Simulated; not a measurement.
Several starts with the same atoms were relaxed. C2H5Te, drawn as [CH2][Te]C. Multiplicity 2 throughout.

Start A:

```xyz
8

C      1.2590    -1.2267    -0.1552
Te    -0.4061    -1.0119     1.0232
C     -1.0059     0.8366     0.0969
H      2.2118    -1.2634     0.3424
H      1.2493    -0.7771    -1.1332
H     -1.9899     0.7350    -0.3472
H     -1.0252     1.6114     0.8488
H     -0.2930     1.0961    -0.6757
```
Charge 0, spin multiplicity 2.

Method: PBE0/def2-TZVP with def2 ECPs, unrestricted.

```
                                                          start  first stationary point  final structure  point group; torsions C1-Te2-C3-H6, H4-C1-Te2-C3 (°)  ΔE (kcal/mol)
-  ------------------------------------------------------------  ----------------------  ---------------  ----------------------------------------------------  -------------
A  torsions set: C1-Te2-C3-H6 = 120 deg, H4-C1-Te2-C3 = 120 deg                 minimum       same bonds                                         Cs; -180, 180            0.0
B   torsions set: C1-Te2-C3-H6 = -60 deg, H4-C1-Te2-C3 = 60 deg                 minimum       same bonds                                            Cs; -61, 1            0.0
C   torsions set: C1-Te2-C3-H6 = 180 deg, H4-C1-Te2-C3 = 90 deg                 minimum       same bonds                                         Cs; -180, 180            0.0
D  torsions set: C1-Te2-C3-H6 = 180 deg, H4-C1-Te2-C3 = 180 deg                 minimum       same bonds                                         Cs; 180, -180            0.0
E                       reference geometry (rough xTB geometry)                 minimum       same bonds                                         Cs; -61, -180            0.0
```

ΔE is the electronic energy of the final structure above the lowest one found. Bonds are judged by distance (1.2 times the sum of covalent radii, 1.32 for bridging hydrogen, 1.5 where pieces are held stiffly; atoms across a flat four-ring of two O, N, S or halogen bridges, and doubly bridged s-block atoms, are not joined). These are local relaxations, not a global search.
Spin–orbit coupling is left out, which matters for heavy atoms.
